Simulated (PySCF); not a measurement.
This PySCF input asks for the NMR shieldings of `CC(C)(C)[N]([SiH3])[GeH3]`, C4H15GeNSi; the geometry comes from GFN2-xTB.

```python
import basis_set_exchange as bse
import numpy as np
from pyscf import gto, dft
from pyscf.prop import nmr

atoms = """
C    -1.425437    1.017886   -0.760125
C    -0.649859   -0.005815    0.072626
C    -1.221435   -1.389686   -0.241938
C    -0.854588    0.292761    1.562060
N     0.779652    0.035397   -0.248547
Si    1.551196    1.551035   -0.588812
Ge    1.800731   -1.462508    0.030940
H    -1.247778    0.849357   -1.819111
H    -2.491398    0.919775   -0.565850
H    -1.125349    2.032290   -0.513979
H    -2.296037   -1.399784   -0.074752
H    -0.768390   -2.147549    0.397779
H    -1.026612   -1.644708   -1.282033
H    -0.477994    1.284157    1.800395
H    -1.909473    0.244955    1.822453
H    -0.311995   -0.435945    2.162793
H     1.150950    2.037942   -1.915025
H     1.225100    2.562748    0.426694
H     2.993264    1.318245   -0.573229
H     3.229640   -1.078762   -0.161545
H     1.619328   -2.017643    1.420293
H     1.446073   -2.544764   -0.951936
"""
names = dict.fromkeys(["C", "N", "Si", "Ge", "H"], "pcSseg-1")
basis = {el: gto.basis.parse(bse.get_basis(n, elements=[el], fmt="nwchem")) for el, n in names.items()}
mol = gto.M(atom=atoms, basis=basis, charge=0, verbose=0)
mf = dft.RKS(mol, xc="PBE0")
mf.grids.level = 2
mf.grids.alignment = dft.numint.BLKSIZE   # the property module wants whole blocks of grid points
mf.conv_tol = 1e-9
mf.kernel()

calc = nmr.RKS(mf)   # GIAO
C = mf.mo_coeff
Co = C[:, mf.mo_occ > 0]
resp = mf.gen_response(singlet=True, hermi=2)
def vind(x):   # induced exchange potential for any number of trial vectors
    d = np.einsum("pi,xij,qj->xpq", C, 2 * x.reshape(-1, C.shape[1], Co.shape[1]), Co, optimize=True)
    return np.einsum("xpq,pi,qj->xij", resp(d - d.transpose(0, 2, 1)), C, Co, optimize=True).ravel()
mo1, _ = nmr.rhf.solve_mo1(calc, with_cphf=vind)
sigma = calc.kernel(mo1)
for i, s in enumerate(sigma):   # ppm
    w = np.linalg.eigvalsh((s + s.T) / 2)
    print("%2d %-2s iso %8.1f  s11 %8.1f  s22 %8.1f  s33 %8.1f" % (i, mol.atom_pure_symbol(i), w.mean(), *w))
```

Task: Give the expected output.

Result: 
```
 0 C  iso    152.8  s11    138.1  s22    139.9  s33    180.5
 1 C  iso    134.0  s11    116.5  s22    125.4  s33    160.1
 2 C  iso    149.6  s11    133.6  s22    137.5  s33    177.7
 3 C  iso    159.4  s11    138.7  s22    153.4  s33    186.1
 4 N  iso    243.9  s11    210.8  s22    221.9  s33    299.1
 5 Si iso    403.6  s11    355.5  s22    379.4  s33    476.0
 6 Ge iso   1471.8  s11   1357.6  s22   1392.5  s33   1665.3
 7 H  iso     30.1  s11     27.1  s22     27.8  s33     35.5
 8 H  iso     30.5  s11     26.6  s22     28.1  s33     36.9
 9 H  iso     30.0  s11     25.9  s22     29.0  s33     35.2
10 H  iso     30.5  s11     26.6  s22     28.1  s33     36.9
11 H  iso     30.1  s11     25.5  s22     30.6  s33     34.2
12 H  iso     30.1  s11     26.7  s22     28.5  s33     35.1
13 H  iso     30.1  s11     26.0  s22     28.9  s33     35.3
14 H  iso     31.0  s11     26.9  s22     28.2  s33     37.8
15 H  iso     30.2  s11     25.6  s22     30.0  s33     34.9
16 H  iso     26.9  s11     22.8  s22     24.7  s33     33.1
17 H  iso     26.7  s11     22.8  s22     24.7  s33     32.5
18 H  iso     27.1  s11     22.6  s22     26.6  s33     32.2
19 H  iso     27.4  s11     20.1  s22     23.6  s33     38.7
20 H  iso     26.9  s11     19.7  s22     23.3  s33     37.6
21 H  iso     27.0  s11     19.7  s22     23.3  s33     38.1
```

These numbers come from an equivalent density-fitted implementation of the same equations, which agrees with the script to about 0.01 ppm for H and up to a few tenths of a ppm for heavy atoms, so last digits may differ.

Relativistic effects, spin–orbit coupling among them, are left out; they matter for Ge and for the light atoms bonded to it.

Size and cost of the density-fitted run: 225 basis functions, 57 s wall time on 1 thread of an Arm Neoverse V1, shared host; peak memory 0.95 GiB.
